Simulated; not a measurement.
Effect of the nuclear size on the astatine ion At+, [Hg] 6p4. Method: Dirac Kohn-Sham, BLYP, spin-unpolarised, spherical densities, finite nucleus; open shells are shared between the two j in proportion to 2j + 1; Fermi nuclear charge, rms radius 5.5391 fm; computed with a radial shooting solver on a logarithmic mesh with Libxc functionals. The rms radius is varied about that value; shifts are against it.

[
 {"rms radius (fm)": "4.6584", "total energy shift (eV)": "-52.1", "density at nucleus (e/bohr^3)": "3.803e+06", "1s1/2 shift (meV)": "-20600", "2s1/2 shift (meV)": "-3220", "5p1/2 shift (meV)": "0.135", "6s1/2 shift (meV)": "-6.11", "6p1/2 shift (meV)": "0.350", "6p3/2 shift (meV)": "0.633", "7s1/2 (empty) shift (meV)": "-0.843"},
 {"rms radius (fm)": "5.0184", "total energy shift (eV)": "-31.4", "density at nucleus (e/bohr^3)": "3.672e+06", "1s1/2 shift (meV)": "-12400", "2s1/2 shift (meV)": "-1940", "5p1/2 shift (meV)": "0.079", "6s1/2 shift (meV)": "-3.68", "6p1/2 shift (meV)": "0.211", "6p3/2 shift (meV)": "0.381", "7s1/2 (empty) shift (meV)": "-0.508"},
 {"rms radius (fm)": "5.5391", "total energy shift (eV)": "0", "density at nucleus (e/bohr^3)": "3.505e+06", "1s1/2 shift (meV)": "0.000", "2s1/2 shift (meV)": "0.000", "5p1/2 shift (meV)": "0.000", "6s1/2 shift (meV)": "0.000", "6p1/2 shift (meV)": "0.000", "6p3/2 shift (meV)": "0.000", "7s1/2 (empty) shift (meV)": "0.000"},
 {"rms radius (fm)": "6.0432", "total energy shift (eV)": "31.9", "density at nucleus (e/bohr^3)": "3.364e+06", "1s1/2 shift (meV)": "12600", "2s1/2 shift (meV)": "1980", "5p1/2 shift (meV)": "-0.075", "6s1/2 shift (meV)": "3.74", "6p1/2 shift (meV)": "-0.213", "6p3/2 shift (meV)": "-0.388", "7s1/2 (empty) shift (meV)": "0.517"},
 {"rms radius (fm)": "6.1318", "total energy shift (eV)": "37.7", "density at nucleus (e/bohr^3)": "3.34e+06", "1s1/2 shift (meV)": "14900", "2s1/2 shift (meV)": "2330", "5p1/2 shift (meV)": "-0.088", "6s1/2 shift (meV)": "4.42", "6p1/2 shift (meV)": "-0.252", "6p3/2 shift (meV)": "-0.458", "7s1/2 (empty) shift (meV)": "0.610"}
]

Slopes of the eigenvalues against <r^2> in GHz/fm^2, as finite differences over the two radii next to the reference (eigenvalue slopes, not the field-shift constants of lines): 1s1/2 534000, 2s1/2 83600, 5p1/2 -3.30, 6s1/2 158, 6p1/2 -9.04, 6p3/2 -16.4, 7s1/2 (empty) 21.9.

Run times: 5 timed runs behind this needed 0.24 to 0.25 s of wall time each (median 0.25 s), on one thread of Arm Neoverse N1. The hosts were shared with other jobs, which can slow a run.
